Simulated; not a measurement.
Reactions of `N=C(N)F`.

Computed with an electronic-structure code on PBE0-D4/def2-TZVP structures; ΔE is electronic, products minus reactants. CCSD(T)/CBS is the MP2 limit (def2-TZVPP, def2-QZVPP) plus CCSD(T) − MP2 in def2-TZVPP, frozen cores. This one scheme is used for every species, atoms too. DFT in def2-TZVPP. No spin–orbit coupling; open shells (•) take unrestricted orbitals. Spin–orbit coupling would lower the free atoms: a little for C, F. def2 core potentials past Kr. For Te outer-core shells are correlated without core-valence functions, so the limit isn't a true one: a few kJ/mol of doubt a bond, and 10 to 20 or more in all where bonds break to atoms. One conformer a species, not always the lowest.

| reaction | PBE0-D4 (kJ/mol) | PBE-D4 (kJ/mol) | ωB97M-V (kJ/mol) | ωB97X-V (kJ/mol) | CCSD(T)/CBS(def2) (kJ/mol) |
| --- | --- | --- | --- | --- | --- |
| `N=C(N)F` → C• + F• + 3 H• + 2 N• | 2714 | 2826 | 2712 | 2709 | 2680 |
| `N=C(N)F` + H₂S → `N=C(F)S` + NH₃ | 43 | 35 | 43 | 45 | 36 |
| `N=C(N)F` + `CC` → `CCC(=N)N` + H–F | -2 | 2 | 0 | 2 | -19 |
| `N=C(N)F` + H₂Te → `N=C(N)[TeH]` + H–F | 2 | -6 | 10 | 14 | -15 |
| `N=C(N)F` + `O[SiH3]` → `N=C(F)O[SiH3]` + NH₃ | 36 | 35 | 33 | 33 | 32 |

Largest T1 diagnostic: 0.014, for `N=C(F)S`.

Wall times of runs on species here (2 to 13 atoms): PBE0-D4/def2-TZVPP single point (11 runs), 0.15 to 7.5 s each on 2 to 4 threads; PBE0-D4/def2-TZVP vibrational analysis (10 runs), 1.2 s to 3.4 min each on 2 threads. They ran on various AMD EPYC, Arm Neoverse and Intel Xeon processors (where recorded). Some hosts were shared, and the program was a development build.
